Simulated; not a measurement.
Computed with an electronic-structure code on PBE0-D4/def2-TZVP structures; ΔE is electronic, products minus reactants. CCSD(T)/CBS adds triple-zeta CCSD(T) − MP2 to the extrapolated MP2 energy (def2 sets, frozen cores). Functionals use def2-TZVPP. B3LYP here is the variant with VWN-RPA as its local correlation; programs differ in this. For Br outer-core shells are correlated without core-valence functions, which leaves a few kJ/mol of doubt a bond. Scalar relativity is left out up to krypton. Each species was taken in one conformer, which may not be the lowest.

`C[NH][Al]([F])[Br]` + `OC(F)(F)F` → `C[NH][Al]([OH])[F]` + `FC(F)(F)Br`  (formal exchange of groups at the Al–Br bond)

`C[NH][Al]([F])[Br]`:

```xyz
9

C    -0.273    1.241   -0.452
N     0.445   -0.010   -0.296
Al    0.018   -1.383    0.698
F    -1.354   -1.334    1.600
Br    1.310   -3.209    0.760
H     0.328    2.101   -0.139
H    -1.174    1.232    0.165
H    -0.588    1.407   -1.488
H     1.288   -0.046   -0.848
```

`OC(F)(F)F`:

Z-matrix (Å, degrees):
```
C
F 1 1.340
F 1 1.319 2 108.6
O 1 1.341 2 112.3 3 -120.0
F 1 1.340 2 106.5 3 116.8
H 4 0.964 1 109.1 2 -59.9
```

`C[NH][Al]([OH])[F]`:

Cartesian coordinates in Å:
```
C -1.244 0.899 0.166
N -0.125 0.235 0.804
Al 1.101 -0.761 0.045
O 1.040 -1.023 -1.621
F 2.295 -1.425 0.970
H -1.233 0.697 -0.907
H -2.208 0.550 0.553
H -1.206 1.987 0.292
H -0.094 0.395 1.798
H 1.673 -1.553 -2.100
```

`FC(F)(F)Br`:

Z-matrix (Å, degrees):
```
C
F 1 1.321
F 1 1.321 2 108.8
Br 1 1.931 2 110.1 3 -120.8
F 1 1.321 2 108.8 3 118.4
```

| level | ΔE (kJ/mol) | difference from CCSD(T)/CBS |
| --- | --- | --- |
| PBE-D4 | 72.7 | -7.9 |
| r2SCAN-D4 | 81.4 | 0.8 |
| PBE0-D4 | 87.8 | 7.2 |
| B3LYP-D4 | 73.7 | -6.9 |
| ωB97X-V | 84.7 | 4.1 |
| ωB97M-V | 82.8 | 2.2 |
| B2PLYP | 77.5 | -3.1 |
| PBE | 73.4 | -7.2 |
| r2SCAN | 81.4 | 0.8 |
| PBE0 | 88.3 | 7.7 |
| B3LYP | 75.0 | -5.6 |
| HF/def2-TZVPP | 113.9 | 33.3 |
| MP2/def2-TZVPP | 80.0 | -0.6 |
| SCS-MP2/def2-TZVPP | 79.1 | -1.5 |
| CCSD/def2-TZVPP | 87.2 | 6.6 |
| CCSD(T)/def2-TZVPP | 83.5 | 2.9 |
| HF/def2-QZVPP | 111.6 | 31.0 |
| MP2/def2-QZVPP | 77.5 | -3.1 |
| SCS-MP2/def2-QZVPP | 77.0 | -3.6 |
| HF/CBS(def2) | 111.3 | 30.7 |
| MP2/CBS(def2) | 77.0 | -3.6 |
| CCSD/CBS(def2) | 84.2 | 3.6 |
| CCSD(T)/CBS | 80.6 | 0 |

Largest T1 diagnostic among the species: 0.011.

From PBE to PBE0 (25 % exact exchange), in def2-TZVPP and without D4, ΔE moves by +14.9 kJ/mol. In def2-TZVPP, CCSD(T) changes the Hartree–Fock value by −30.4 kJ/mol (the triples alone add −3.6 kJ/mol) and MP2 changes it by −33.9 kJ/mol.

CCSD(T)/CBS has its own doubt, a few kJ/mol and more with outer-core shells, so smaller differences from it don't rank the levels.

Wall times of runs on species here (5 to 10 atoms): PBE-D4/def2-TZVPP single point (4 runs), 1.1 to 3 s each on 2 to 4 threads; B3LYP-D4/def2-TZVPP single point (4 runs), 1.9 to 5.5 s each on 2 to 4 threads; B97M-V/def2-TZVPP single point (3 runs), 3.7 to 6.5 s each on 2 to 4 threads; CCSD(T)/def2-QZVPP single point, 17 s on one NVIDIA H100 GPU, with 2 threads; PBE0-D4/def2-TZVP relaxation (4 runs), 11 to 31 s each on 2 to 4 threads; PBE0-D4/def2-TZVP vibrational analysis (3 runs), 26 s to 3 min each on 2 to 4 threads. They ran on various AMD EPYC, Arm Neoverse and Intel Xeon processors (where recorded). Some hosts and some GPUs were shared with other jobs. The program was a development build.
